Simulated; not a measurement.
Computed with an electronic-structure code on PBE0-D4/def2-TZVP structures; ΔE is electronic, products minus reactants. CBS: MP2 limit from def2 TZ/QZ plus the TZ coupled-cluster correction, frozen cores. This one scheme is used for every species. Functionals use def2-TZVPP. HSE06 is defined as in plane-wave codes. For Ga outer-core shells are correlated without core-valence functions, which leaves a few kJ/mol of doubt a bond. Scalar relativity is left out up to krypton. Each species was taken in one conformer, which may not be the lowest.

Consider the formal hydrolysis of a C–Ga bond: `[NH2][GaH][CH]=O` + H₂O → `O=CO` + `[NH2][GaH2]`.

CCSD(T)/CBS gives -12.4 kcal/mol.

Problem. Another level gave -14.1 kcal/mol. Which?
A. HSE06/def2-TZVPP
B. PBE-D4/def2-TZVPP
C. LDA (SPW92)/def2-TZVPP
D. CCSD/def2-TZVPP

Solution. D. CCSD/def2-TZVPP -14.1, HSE06 -17.1, PBE-D4 -16.0, LDA (SPW92) -20.1 kcal/mol.

Largest T1 diagnostic among the species: 0.016.

From BLYP to BHLYP (50 % exact exchange), in def2-TZVPP and without D4, ΔE moves by −1.6 kcal/mol. In def2-TZVPP, CCSD(T) changes the Hartree–Fock value by +4.9 kcal/mol (the triples alone add +0.1 kcal/mol) and MP2 changes it by +4.6 kcal/mol.

CCSD(T)/CBS has its own doubt, a few kJ/mol and more with outer-core shells, so smaller differences from it don't rank the levels.

Wall-clock times of runs on species here (3 to 8 atoms): PBE-D4/def2-TZVPP single point (4 runs), 0.25 to 1.9 s each; PBE0-D4/def2-TZVP vibrational analysis (4 runs), 0.8 to 93 s each. They ran on 2 to 4 threads of various AMD EPYC and Intel Xeon processors (where recorded). Some hosts were shared, and the program was a development build.
